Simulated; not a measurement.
A nudged elastic band was laid between two geometries of C2H5AlSi (9 atoms, charge 0, multiplicity 1).

Theory: RKS B3LYP-D4/def2-SVP.

```
movable images  : 9
climbing image  : yes
spring          : 5.0 eV/Å²
optimiser       : quadratic models (default)
start path      : IDPP
force threshold : 0.05 eV/Å
iteration limit : 60
end points      : relaxed
```

Initial state:

```xyz
9
Properties=species:S:1:pos:R:3
Si -0.033 1.093 -1.127
C 0.035 -0.127 0.282
C -0.201 -1.485 0.333
Al 0.263 -0.834 2.013
H -0.438 0.436 -2.411
H -1.013 2.177 -0.817
H 1.306 1.727 -1.318
H -0.493 -2.139 -0.502
H 0.576 -0.848 3.547
```

Final state:

```xyz
9
Properties=species:S:1:pos:R:3
Si -0.408 0.925 -1.202
C -0.018 -0.152 0.270
C 1.090 -0.910 0.587
Al -0.202 -1.040 1.921
H -1.655 0.444 -1.868
H -0.641 2.331 -0.754
H 0.703 0.921 -2.206
H 2.007 -1.028 -0.008
H -0.876 -1.491 3.260
```

(1) What changes between the two ends?

(2) What energy profile does the band end with?

(3) What is the geometry of the highest image?

(4) What are the harmonic wavenumbers there?

The band took 4 iterations and about 2.7 core-minutes.

Answers

(1) No bond is made or broken. The dihedral H5–Si1–C2–C3 goes from 1 to 122°. The two ends are copies of one structure, up to a mirror image or an exchange of like atoms.

(2) The run converged. The highest image is number 5 of 0 to 10, 3.5 kJ/mol above the ends, which have the same energy within 2 meV. A vibrational analysis at the climbing image gives one clearly imaginary mode, 101i cm⁻¹: a first-order saddle point.

```json
{"image": "0", "path coordinate (Å)": "0.00", "energy (kJ/mol)": "0.0", "dihedral H5–Si1–C2–C3 (°)": "1"}
{"image": "1", "path coordinate (Å)": "0.39", "energy (kJ/mol)": "0.4", "dihedral H5–Si1–C2–C3 (°)": "13"}
{"image": "2", "path coordinate (Å)": "0.77", "energy (kJ/mol)": "1.3", "dihedral H5–Si1–C2–C3 (°)": "25"}
{"image": "3", "path coordinate (Å)": "1.16", "energy (kJ/mol)": "2.3", "dihedral H5–Si1–C2–C3 (°)": "36"}
{"image": "4", "path coordinate (Å)": "1.54", "energy (kJ/mol)": "3.2", "dihedral H5–Si1–C2–C3 (°)": "48"}
{"image": "5", "path coordinate (Å)": "1.93", "energy (kJ/mol)": "3.5", "dihedral H5–Si1–C2–C3 (°)": "60"}
{"image": "6", "path coordinate (Å)": "2.32", "energy (kJ/mol)": "3.1", "dihedral H5–Si1–C2–C3 (°)": "72"}
{"image": "7", "path coordinate (Å)": "2.71", "energy (kJ/mol)": "2.2", "dihedral H5–Si1–C2–C3 (°)": "85"}
{"image": "8", "path coordinate (Å)": "3.10", "energy (kJ/mol)": "1.1", "dihedral H5–Si1–C2–C3 (°)": "97"}
{"image": "9", "path coordinate (Å)": "3.49", "energy (kJ/mol)": "0.3", "dihedral H5–Si1–C2–C3 (°)": "109"}
{"image": "10", "path coordinate (Å)": "3.88", "energy (kJ/mol)": "0.0", "dihedral H5–Si1–C2–C3 (°)": "122"}
```

(3) 
```xyz
9
Properties=species:S:1:pos:R:3
Si -0.254 1.073 -1.121
C -0.014 -0.118 0.301
C 0.579 -1.364 0.337
Al -0.050 -0.882 2.020
H -1.077 0.439 -2.197
H -0.943 2.319 -0.678
H 1.067 1.452 -1.712
H 1.040 -1.907 -0.502
H -0.348 -1.012 3.552
```

(4) 101i, 183, 235, 407, 458, 462, 636, 663, 754, 873, 883, 932, 948, 958, 1107, 1450, 2002, 2197, 2199, 2223, 3096 cm⁻¹.

Run time: 2.8 min on 1 thread of Intel(R) Xeon(R) Processor @ 2.70GHz, on a shared host, peak memory 0.19 GiB.
